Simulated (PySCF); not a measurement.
Al(H)2(OH)(HOMe) (CH7AlO2), SMILES CO.[OH][AlH2] (of its parts, which are bonded in the computed structure), neutral, multiplicity 1. Atoms are numbered in the order given.

```xyz
11

Al    -1.0804    -0.0065    -0.4327
H     -2.2443    -0.3429     0.6064
H     -1.1155    -0.6598    -1.8907
O     -0.3264     1.5568    -0.2650
H     -0.7529     2.2835     0.1970
C      1.6768    -0.4477     0.8031
O      0.5143    -1.0357     0.1886
H      1.9352    -0.9978     1.7200
H      1.4020     0.5906     1.0207
H      2.5221    -0.4524     0.0994
H      0.7336    -1.8188    -0.3348
```

Coordinates come from a B3LYP-D3(BJ)/def2-SVP optimisation. The structure was generated by enumeration; whether it is a known compound was not checked.

Two levels are set side by side: PBE/pcSseg-1 (PySCF) and HF/pcSseg-1 (PySCF). GIAO shifts against H2O (¹⁷O), TMS (¹H), TMS (¹³C) at the same level; non-relativistic, no solvent, atoms listed together averaged. Differences are taken from unrounded values.

```json
[
 {"quantity": "δ(¹⁷O) of O4 (ppm)", "HF": "6.1", "PBE": "35.9", "PBE minus HF": "29.8"},
 {"quantity": "δ(¹H) of H5 (ppm)", "HF": "1.19", "PBE": "1.12", "PBE minus HF": "-0.08"},
 {"quantity": "δ(¹³C) of C6 (ppm)", "HF": "52.3", "PBE": "55.2", "PBE minus HF": "2.9"},
 {"quantity": "δ(¹⁷O) of O7 (ppm)", "HF": "4.0", "PBE": "27.5", "PBE minus HF": "23.5"},
 {"quantity": "δ(¹H) of H11 (ppm)", "HF": "2.54", "PBE": "1.64", "PBE minus HF": "-0.90"}
]
```

Rough cost on one machine, each run with all the roots and properties that it gave: HF against PBE within a factor of 2.
